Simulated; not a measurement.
## CHGeO2+: structure from calculated spectroscopic constants

These gas-phase data were calculated for one isomer of CHGeO2+ at PBE-D3(BJ)/def2-SVP (harmonic, unscaled wavenumbers; equilibrium rotational constants with average atomic masses):

- rotational constants: 13.18, 4.701, 3.465 GHz
- all wavenumbers above 1500 cm⁻¹: 3077

Candidates:

(1) `[CH+]1[O][Ge][O]1`, a singlet
(2) `O=C[O+]=[Ge]`, a singlet

Task: Which structure fits?

Result: Candidate (1). No mode falls between 1680 and 1980 cm⁻¹, where the C=O stretch of (2) would stand.

The same quantities for all candidates:

```
     rotational constants (GHz)  wavenumbers above 1500 cm⁻¹  E above the lowest, PBE-D3(BJ)/def2-SVP (kcal/mol)
(1)         13.18, 4.701, 3.465                         3079                                                 0.0
(2)         35.85, 2.005, 1.899                   3073, 1889                                                 8.7
```

Each candidate is one conformer. Programs: an electronic-structure code.

Run times: 4 timed runs behind this (inputs of 5 atoms) took 7.2 to 29 s of wall time each, on one thread of Arm Neoverse V2. Launch command: `dft run input.yaml --threads 1 --pin off --max-ram 2610MiB --events-out events.jsonl --progress --plain --runs-dir runs`. The hosts were shared, and the program was a development build.
